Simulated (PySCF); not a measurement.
The PySCF input:
```python
from pyscf import gto, scf, dft, solvent

mol = gto.M(
    atom='''
O     0.072437    1.403210   -0.197336
C    -0.003743    0.039027    0.514568
H     0.678774    1.903421    0.355744
C    -1.295482   -0.576668   -0.043471
C     1.168255   -0.779392   -0.074952
H    -1.321613   -0.690325   -1.147815
H     1.156039   -0.896331   -1.179742
H    -2.156850    0.037738    0.236541
H     2.129441   -0.318226    0.186784
H    -1.440571   -1.573077    0.391220
H     1.161096   -1.786682    0.359086
''',
    basis='6-31g*',
    charge=-1,
    spin=0,
    verbose=4,
)

mf = dft.RKS(mol)
mf.xc = 'm062x'
mf = mf.PCM()
mf.with_solvent.method = 'IEF-PCM'
mf.with_solvent.eps = 35.688
mf.with_solvent.vdw_scale = 1.0
mf.kernel()
```

Task: What does this run give for the Mulliken (on the basis functions themselves) charges in atom order, HOMO-LUMO gap, number of basis functions, HOMO energy?

Result: 
| Item | Result |
|---|---|
| Mulliken (on the basis functions themselves) charges in atom order | O1 -0.84, C2 -0.17, H3 0.42, C4 -0.52, C5 -0.52, H6 0.08, H7 0.07, H8 0.12, H9 0.12, H10 0.13, H11 0.12 |
| HOMO-LUMO gap | 8.76 eV |
| number of basis functions | 70 |
| HOMO energy | -4.32 eV |

Task: Roughly what does it cost on one core?

Result: about 30 core-seconds (a rough figure).
